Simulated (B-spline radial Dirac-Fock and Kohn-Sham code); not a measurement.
**Auger decay of the K hole in Pa³⁺**

System: the Pa³⁺ ion, [Rn] 5f2.

Calculated with a radial finite-basis atomic code, using independent-particle rates on relativistic LDA orbitals of the hole state (multipoles up to L = 3, Coulomb Auger matrix elements, transition energies from Dirac-Fock). Kinetic energies are configuration averages from the vacuum level; the two-hole energies are estimated from single-hole states. The rates lack the Breit term, which in heavy atoms raises K-L1L1 and K-L1L2.

| transition | kinetic energy (eV) | width (meV) | share (%) |
| --- | --- | --- | --- |
| K-L1L1 | 70027.7 | 197 | 9.8 |
| K-L1L2 | 70833.4 | 311 | 15.4 |
| K-L2L2 | 71535.9 | 21.4 | 1.1 |
| K-L1L3 | 74452.2 | 176 | 8.7 |
| K-L2L3 | 75189.9 | 388 | 19.2 |
| K-L3L3 | 78802.1 | 126 | 6.3 |
| K-L1M1 | 85960.1 | 80.7 | 4.0 |
| K-L1M2 | 86303.4 | 72.5 | 3.6 |
| K-L2M1 | 86749.2 | 51.2 | 2.5 |
| K-L1M3 | 87150.9 | 43.2 | 2.1 |
| K-L2M3 | 87944.7 | 80.3 | 4.0 |
| K-L1N1 | 90004.8 | 21.3 | 1.1 |
| K-L3M1 | 90337.3 | 28.0 | 1.4 |
| K-L3M2 | 90685.4 | 69.4 | 3.4 |
| K-L2N3 | 91186.8 | 20.3 | 1.0 |
| K-L3M3 | 91536.9 | 52.7 | 2.6 |

The listed channels hold 86 % of the non-radiative rate. Summed by principal shells, of 2.02 eV in all: KLL 60.4 %, KLM 26.2 %, KLN 6.8 %, KMM 2.7 %, KLO 1.6 %, KMN 1.4 %.
